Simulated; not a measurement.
The numbers below are computed, except where a source is named.
Species: the berkelium ion Bk73+. Configuration: [Ar] 3d6. Level of theory: non-relativistic Kohn-Sham, TASK exchange with Perdew-Wang LDA correlation, spin-polarised, spherical densities, point nucleus; open shells are filled with parallel spins first (spin-orbit coupling, left out, can overturn this in heavy ions); meta-GGA in the generalised Kohn-Sham scheme; relativity is left out, which matters for an element this heavy (a radial shooting solver on a logarithmic mesh with Libxc functionals).

Radial electron density D(r) = 4 pi r^2 rho(r):

```
   r/bohr * D(r) (the largest magnitude, 168, reaches the edge; | marks zero)
0.0007179 |*
0.0007966 |*
 0.000891 | *
0.0009966 | *
 0.001106 |  *
 0.001237 |  *
 0.001384 |   *
 0.001535 |    *
 0.001717 |     *
 0.001905 |      *
 0.002131 |       *
 0.002384 |         *
 0.002645 |          *
 0.002958 |            *
 0.003309 |               *
 0.003672 |                 *
 0.004107 |                    *
 0.004557 |                      *
 0.005097 |                         *
 0.005701 |                            *
 0.006326 |                               *
 0.007075 |                                  *
 0.007851 |                                    *
 0.008781 |                                      *
 0.009822 |                                       *
   0.0109 |                                        *
  0.01219 |                                        *
  0.01363 |                                       *
  0.01513 |                                       *
  0.01692 |                                      *
  0.01878 |                                     *
    0.021 |                                     *
  0.02349 |                                      *
  0.02607 |                                       *
  0.02916 |                                           *
  0.03261 |                                              *
  0.03618 |                                                  *
  0.04047 |                                                     *
  0.04491 |                                                      *
  0.05023 |                                                     *
  0.05618 |                                                  *
  0.06234 |                                              *
  0.06973 |                                         *
  0.07737 |                                     *
  0.08654 |                                   *
   0.0968 |                                    *
   0.1074 |                                     *
   0.1201 |                                      *
   0.1344 |                                     *
   0.1491 |                                 *
   0.1668 |                           *
   0.1851 |                   *
    0.207 |            *
   0.2315 |      *
   0.2569 |  *
   0.2873 |*
   0.3214 *
   0.3566 *
   0.3989 *
   0.4426 *
    0.495 *
```

D(r) has 3 maxima, at r = 0.0116, 0.0456, 0.122 bohr, and minima at 0.0202, 0.0901 bohr, inside which lie 1.93, 11.61 electrons.

The run behind this took 0.12 s on one thread (processor not recorded).
